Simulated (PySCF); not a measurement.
**Finite-field polarisability of Ar²⁺ (argon, charge +2)**

[Ne] 3s2 3p4, high-spin 3P determinant. Computed with PySCF 2.14 in aug-cc-pwCVTZ, with no relativity, point nucleus. Frozen: [Ne]. Energy changes in a uniform field (μhartree):

| axis | F (au) | HF | MP2 | CCSD | CCSD(T) |
| --- | --- | --- | --- | --- | --- |
| x | 0.0064 | -99.718 | -98.358 | -97.822 | -97.777 |
| x | 0.0128 | -398.895 | -393.456 | -391.315 | -391.136 |
| y | 0.0065 | -98.738 | -98.797 | -98.604 | -98.667 |
| y | 0.013 | -395.001 | -395.239 | -394.469 | -394.722 |

By symmetry the remaining axis equals x.

Question: Derive α along x at CCSD(T) from the two fields.

Answer: With ΔE = −αF²/2 − γF⁴/24, α = −(16 ΔE(F) − ΔE(2F))/(6F²) = 4.774 bohr³.

Question: And the mean polarisability at each level?

Answer: The components xx, yy, zz at CCSD(T) are 4.774, 4.670, 4.774, the third axis being equal by symmetry to one of the two computed. Means: HF 4.804, MP2 4.761, CCSD 4.740, CCSD(T) 4.740 bohr³.
